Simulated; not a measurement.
Ionisation ladder of samarium, from Sm44+ to Sm61+. Each ion is in the ground configuration listed by NIST, and IE = E(next ion) - E(this ion), with E = 0 for the bare nucleus. Calculated with a radial shooting solver on a logarithmic mesh with Libxc functionals: scalar-relativistic Kohn-Sham, LDA (Slater exchange, VWN5 correlation), spin-polarised, spherical densities, finite nucleus; open shells are filled with parallel spins first (spin-orbit coupling, left out, can overturn this in heavy ions); Fermi nuclear charge, rms radius 5.0819 fm.

[
 {"species": "Sm44+", "configuration": "[Ar]", "E (hartree)": "-8711.1621", "IE, Delta-SCF (eV)": "3718.2", "-e(HOMO) (eV)": "3671.3", "HOMO": "3p", "IE, NIST (eV)": "3669", "kind": "theory", "error (eV)": "+49.2"},
 {"species": "Sm45+", "configuration": "[Ne] 3s2 3p5", "E (hartree)": "-8574.5202", "IE, Delta-SCF (eV)": "3815.0", "-e(HOMO) (eV)": "3768.3", "HOMO": "3p down", "IE, NIST (eV)": "3766", "kind": "theory", "error (eV)": "+49.0"},
 {"species": "Sm46+", "configuration": "[Ne] 3s2 3p4", "E (hartree)": "-8434.3212", "IE, Delta-SCF (eV)": "3910.7", "-e(HOMO) (eV)": "3864.7", "HOMO": "3p down", "IE, NIST (eV)": "3873", "kind": "theory", "error (eV)": "+37.7"},
 {"species": "Sm47+", "configuration": "[Ne] 3s2 3p3", "E (hartree)": "-8290.6074", "IE, Delta-SCF (eV)": "4034.6", "-e(HOMO) (eV)": "3986.2", "HOMO": "3p up", "IE, NIST (eV)": "3971", "kind": "theory", "error (eV)": "+63.6"},
 {"species": "Sm48+", "configuration": "[Ne] 3s2 3p2", "E (hartree)": "-8142.3369", "IE, Delta-SCF (eV)": "4134.1", "-e(HOMO) (eV)": "4085.9", "HOMO": "3p up", "IE, NIST (eV)": "4227", "kind": "theory", "error (eV)": "-92.9"},
 {"species": "Sm49+", "configuration": "[Ne] 3s2 3p1", "E (hartree)": "-7990.4098", "IE, Delta-SCF (eV)": "4232.4", "-e(HOMO) (eV)": "4184.9", "HOMO": "3p up", "IE, NIST (eV)": "4337", "kind": "theory", "error (eV)": "-104.6"},
 {"species": "Sm50+", "configuration": "[Ne] 3s2", "E (hartree)": "-7834.8722", "IE, Delta-SCF (eV)": "4559.9", "-e(HOMO) (eV)": "4517.7", "HOMO": "3s", "IE, NIST (eV)": "4548", "kind": "theory", "error (eV)": "+11.9"},
 {"species": "Sm51+", "configuration": "[Ne] 3s1", "E (hartree)": "-7667.2998", "IE, Delta-SCF (eV)": "4665.3", "-e(HOMO) (eV)": "4623.2", "HOMO": "3s up", "IE, NIST (eV)": "4655", "kind": "theory", "error (eV)": "+10.3"},
 {"species": "Sm52+", "configuration": "[Ne]", "E (hartree)": "-7495.8544", "IE, Delta-SCF (eV)": "10690.1", "-e(HOMO) (eV)": "10560.1", "HOMO": "2p", "IE, NIST (eV)": "10494", "kind": "theory", "error (eV)": "+196.1"},
 {"species": "Sm53+", "configuration": "[He] 2s2 2p5", "E (hartree)": "-7102.9990", "IE, Delta-SCF (eV)": "10957.0", "-e(HOMO) (eV)": "10827.8", "HOMO": "2p down", "IE, NIST (eV)": "10762", "kind": "theory", "error (eV)": "+195.0"},
 {"species": "Sm54+", "configuration": "[He] 2s2 2p4", "E (hartree)": "-6700.3356", "IE, Delta-SCF (eV)": "11219.3", "-e(HOMO) (eV)": "11093.0", "HOMO": "2p down", "IE, NIST (eV)": "11060", "kind": "theory", "error (eV)": "+159.3"},
 {"species": "Sm55+", "configuration": "[He] 2s2 2p3", "E (hartree)": "-6288.0353", "IE, Delta-SCF (eV)": "11575.2", "-e(HOMO) (eV)": "11439.7", "HOMO": "2p up", "IE, NIST (eV)": "11337", "kind": "theory", "error (eV)": "+238.2"},
 {"species": "Sm56+", "configuration": "[He] 2s2 2p2", "E (hartree)": "-5862.6563", "IE, Delta-SCF (eV)": "11851.3", "-e(HOMO) (eV)": "11716.7", "HOMO": "2p up", "IE, NIST (eV)": "12264", "kind": "theory", "error (eV)": "-412.7"},
 {"species": "Sm57+", "configuration": "[He] 2s2 2p1", "E (hartree)": "-5427.1275", "IE, Delta-SCF (eV)": "12122.6", "-e(HOMO) (eV)": "11991.0", "HOMO": "2p up", "IE, NIST (eV)": "12588", "kind": "theory", "error (eV)": "-465.4"},
 {"species": "Sm58+", "configuration": "[He] 2s2", "E (hartree)": "-4981.6319", "IE, Delta-SCF (eV)": "13007.6", "-e(HOMO) (eV)": "12907.0", "HOMO": "2s", "IE, NIST (eV)": "12992", "kind": "theory", "error (eV)": "+15.6"},
 {"species": "Sm59+", "configuration": "[He] 2s1", "E (hartree)": "-4503.6111", "IE, Delta-SCF (eV)": "13273.9", "-e(HOMO) (eV)": "13172.6", "HOMO": "2s up", "IE, NIST (eV)": "13262.9", "kind": "theory", "error (eV)": "+11.0"},
 {"species": "Sm60+", "configuration": "[He]", "E (hartree)": "-4015.8045", "IE, Delta-SCF (eV)": "54069", "-e(HOMO) (eV)": "53664", "HOMO": "1s", "IE, NIST (eV)": "53986.1", "kind": "theory", "error (eV)": "+83.3"},
 {"species": "Sm61+", "configuration": "1s1", "E (hartree)": "-2028.7888", "IE, Delta-SCF (eV)": "55206", "-e(HOMO) (eV)": "54798", "HOMO": "1s up", "IE, NIST (eV)": "55214.3", "kind": "theory", "error (eV)": "-8.1"}
]

Reference values: NIST Atomic Spectra Database (exp. = measured, semi-emp. = semi-empirical, theory = theoretical value adopted there). The ionisation energy per charge of the ion left behind rises most, in proportion, at Sm60+ ([He]), from 221.23 to 886.38 eV. Open shells are spherical and high-spin; term and fine-structure splittings are not resolved. Spin-orbit splitting is averaged out at the scalar-relativistic level.

Time and hardware: 18 timed runs behind this took 0.02 to 0.11 s of wall time each (median 0.08 s), on one thread (processor not recorded).
